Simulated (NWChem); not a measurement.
System: C2H9BS; SMILES of its parts B.CSC

Parts of the log:

```
             Northwest Computational Chemistry Package (NWChem) 7.3.0
             --------------------------------------------------------

                             Geometry "geometry" -> ""
                             -------------------------

 Output coordinates in angstroms (scale by  1.889725989 to convert to a.u.)

  No.       Tag          Charge          X              Y              Z
 ---- ---------------- ---------- -------------- -------------- --------------
    1 B                    5.0000    -0.00255100     1.79414500     0.28762500
    2 H                    1.0000    -1.02431400     2.28455200    -0.16605500
    3 H                    1.0000    -0.00250600     1.61908800     1.49804500
    4 H                    1.0000     1.01807100     2.28721800    -0.16573900
    5 C                    6.0000    -1.38306600    -0.81097500     0.31050600
    6 S                   16.0000    -0.00009800     0.01415400    -0.49245500
    7 C                    6.0000     1.38500900    -0.80721900     0.31067200
    8 H                    1.0000    -1.31351000    -0.67703500     1.39929800
    9 H                    1.0000    -1.39821600    -1.87536900     0.03873800
   10 H                    1.0000    -2.29460800    -0.32188000    -0.05744300
   11 H                    1.0000     1.31503500    -0.67334700     1.39944800
   12 H                    1.0000     2.29527700    -0.31575300    -0.05728100
   13 H                    1.0000     1.40299200    -1.87160200     0.03902300

 Effective nuclear repulsion energy (a.u.)     174.0772203275

  xc_inp: hfexch multiplicative factor not found.

                                 NWChem DFT Module
                                 -----------------

 Summary of "ao basis" -> "ao basis" (spherical)
 ------------------------------------------------------------------------------
       Tag                 Description            Shells   Functions and Types
 ---------------- ------------------------------  ------  ---------------------
 B                           6-31g*                  6       14   3s2p1d
 H                           6-31g*                  2        2   2s
 C                           6-31g*                  6       14   3s2p1d
 S                           6-31g*                  8       18   4s3p1d

            General Information
            -------------------
          SCF calculation type: DFT
          Wavefunction type:  closed shell.
          No. of atoms     :    13
          No. of electrons :    42
           Alpha electrons :    21
            Beta electrons :    21
          Charge           :     0
          Spin multiplicity:     1
          Use of symmetry is: off; symmetry adaption is: off
          Maximum number of iterations: 150
          AO basis - number of functions:    78
                     number of shells:    44
          Convergence on energy requested:  1.00D-06
          Convergence on density requested:  1.00D-05
          Convergence on gradient requested:  5.00D-04

              XC Information
              --------------
                     Hartree-Fock (Exact) Exchange  1.000

      Superposition of Atomic Density Guess
      -------------------------------------

 Sum of atomic energies:        -501.78637060

      Non-variational initial energy
      ------------------------------

 Total energy =    -504.053340
 1-e energy   =   -1033.075227
 2-e energy   =     354.944666
 HOMO         =      -0.303090
 LUMO         =       0.081159

     ---------------------------------------------
      Total Density - Mulliken Population Analysis
     ---------------------------------------------

[...]

                     NWChem Electrostatic Potential Fit Module
                     -----------------------------------------

 Atom parameters

 Number of atoms is                                   13
 Number of basis functions is                         78

 Grid parameters

 Maximum number of grid points is                  46767
 Number of grid points is                          46766
 Grid range                                     0.300000 nm
 Grid spacing                                   0.020000 nm
 Probe radius                                   0.070000 nm
 Atom radius factor                             1.000000

 Atomic radii

    1    0.100000
    5    0.158000
    6    0.147000
   16    0.174000
 FASTESP  F
  using M.O. file = ./job.movecs

    Atom              Coordinates                           Charge

                                                  ESP

    1 B    -0.000255    0.179415    0.028763    0.232481
    2 H    -0.102431    0.228455   -0.016606   -0.189508
    3 H    -0.000251    0.161909    0.149805   -0.202280
    4 H     0.101807    0.228722   -0.016574   -0.189962
    5 C    -0.138307   -0.081098    0.031051    0.059063
    6 S    -0.000010    0.001415   -0.049246    0.003067
    7 C     0.138501   -0.080722    0.031067    0.063454
    8 H    -0.131351   -0.067704    0.139930    0.049666
    9 H    -0.139822   -0.187537    0.003874    0.010840
   10 H    -0.229461   -0.032188   -0.005744    0.053080
   11 H     0.131504   -0.067335    0.139945    0.048433
   12 H     0.229528   -0.031575   -0.005728    0.051900
   13 H     0.140299   -0.187160    0.003902    0.009767
                                            ------------
                                                0.000000

 Dipole moment                                  1.918520

 Quadrupole moment Qxx                          2.134550
                   Qyy                          4.709511
                   Qzz                         -6.844061

 RMS deviation kJ/mol                           0.085902

 RRMS %                                        28.948213
```

Level: Hartree-Fock/6-31G* (spherical d). The geometry was optimised at PBE0/def2-SVP.

**Question.** Reconstruct the input file.

**Answer.** Several could match; the one computed here: the input that was run:
```
start job
memory heap 200 mb stack 900 mb global 1100 mb
geometry units angstroms noautosym nocenter noautoz
  B     -0.002551     1.794145     0.287625
  H     -1.024314     2.284552    -0.166055
  H     -0.002506     1.619088     1.498045
  H      1.018071     2.287218    -0.165739
  C     -1.383066    -0.810975     0.310506
  S     -0.000098     0.014154    -0.492455
  C      1.385009    -0.807219     0.310672
  H     -1.313510    -0.677035     1.399298
  H     -1.398216    -1.875369     0.038738
  H     -2.294608    -0.321880    -0.057443
  H      1.315035    -0.673347     1.399448
  H      2.295277    -0.315753    -0.057281
  H      1.402992    -1.871602     0.039023
end
basis spherical
  B library 6-31g*
  H library 6-31g*
  C library 6-31g*
  S library 6-31g*
end
dft
  xc hfexch
  iterations 150
  mulliken
end
task dft energy
esp
  recalculate
  probe 0.07
  range 0.3
  factor 1.0
  spacing 0.02
end
task esp
```
